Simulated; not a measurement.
The europium ion Eu2+, configuration [Xe] 4f7.

Method: Dirac Kohn-Sham, XLYP, spin-unpolarised, spherical densities, finite nucleus; open shells fill j = l - 1/2 first; Fermi nuclear charge, rms radius 5.1115 fm; computed with a radial shooting solver on a logarithmic mesh with Libxc functionals.

Energy parts (eV):
total: -295308.25
kinetic: 321072.59
electron-nucleus: -723794.00
Hartree: 114065.78
exchange-correlation: -6652.62

Orbitals (lengths in bohr, moments of r in powers of bohr; r(max) is where P^2 peaks; r(90%) holds 90 % of the orbital's charge):
1s1/2: occ. 2; eigenvalue (eV) -48335.84; r(max) 0.01420; <r> 0.02232; r(90%) 0.0403; <1/r> 70.23
2s1/2: occ. 2; eigenvalue (eV) -7944.517; r(max) 0.08071; <r> 0.09459; r(90%) 0.147; <1/r> 16.72
2p1/2: occ. 2; eigenvalue (eV) -7538.556; r(max) 0.06106; <r> 0.07906; r(90%) 0.130; <1/r> 16.70
2p3/2: occ. 4; eigenvalue (eV) -6890.204; r(max) 0.06679; <r> 0.08579; r(90%) 0.139; <1/r> 14.82
3s1/2: occ. 2; eigenvalue (eV) -1757.982; r(max) 0.2291; <r> 0.2492; r(90%) 0.366; <1/r> 6.087
3p1/2: occ. 2; eigenvalue (eV) -1582.491; r(max) 0.2162; <r> 0.2388; r(90%) 0.359; <1/r> 6.002
3p3/2: occ. 4; eigenvalue (eV) -1450.349; r(max) 0.2283; <r> 0.2517; r(90%) 0.377; <1/r> 5.528
3d3/2: occ. 4; eigenvalue (eV) -1146.353; r(max) 0.1817; <r> 0.2235; r(90%) 0.349; <1/r> 5.404
3d5/2: occ. 6; eigenvalue (eV) -1117.596; r(max) 0.1852; <r> 0.2276; r(90%) 0.354; <1/r> 5.286
4s1/2: occ. 2; eigenvalue (eV) -359.3187; r(max) 0.5277; <r> 0.5661; r(90%) 0.814; <1/r> 2.539
4p1/2: occ. 2; eigenvalue (eV) -291.5363; r(max) 0.5327; <r> 0.5792; r(90%) 0.843; <1/r> 2.432
4p3/2: occ. 4; eigenvalue (eV) -262.3713; r(max) 0.5587; <r> 0.6087; r(90%) 0.886; <1/r> 2.271
4d3/2: occ. 4; eigenvalue (eV) -150.7620; r(max) 0.5685; <r> 0.6486; r(90%) 0.976; <1/r> 2.050
4d5/2: occ. 6; eigenvalue (eV) -145.5337; r(max) 0.5770; <r> 0.6591; r(90%) 0.992; <1/r> 2.010
4f5/2: occ. 6; eigenvalue (eV) -16.2083; r(max) 0.5902; <r> 0.9537; r(90%) 1.68; <1/r> 1.421
4f7/2: occ. 1; eigenvalue (eV) -15.5916; r(max) 0.5955; <r> 0.9713; r(90%) 1.72; <1/r> 1.401
5s1/2: occ. 2; eigenvalue (eV) -57.9539; r(max) 1.233; <r> 1.380; r(90%) 1.99; <1/r> 0.9646
5p1/2: occ. 2; eigenvalue (eV) -39.7616; r(max) 1.350; <r> 1.556; r(90%) 2.28; <1/r> 0.8462
5p3/2: occ. 4; eigenvalue (eV) -35.9260; r(max) 1.428; <r> 1.652; r(90%) 2.43; <1/r> 0.7892
5d3/2: occ. 0; eigenvalue (eV) -13.8824; r(max) 2.008; <r> 2.549; r(90%) 3.94; <1/r> 0.5028
5d5/2: occ. 0; eigenvalue (eV) -13.6052; r(max) 2.052; <r> 2.598; r(90%) 4.01; <1/r> 0.4920
6s1/2: occ. 0; eigenvalue (eV) -14.3950; r(max) 3.220; <r> 3.518; r(90%) 4.99; <1/r> 0.3588
6p1/2: occ. 0; eigenvalue (eV) -10.6896; r(max) 3.758; <r> 4.110; r(90%) 5.87; <1/r> 0.3078
6p3/2: occ. 0; eigenvalue (eV) -10.1524; r(max) 3.915; <r> 4.279; r(90%) 6.11; <1/r> 0.2962

The highest occupied level is 4f7/2 at -15.592 eV. The density falls to 0.001 e/bohr^3 at r = 3.52 bohr.

Run on one thread of a shared host, so times are rough (Intel(R) Xeon(R) Platinum 8488C): 0.18 s of CPU time, 0.2 s wall, 15 iterations on 2299 mesh points.
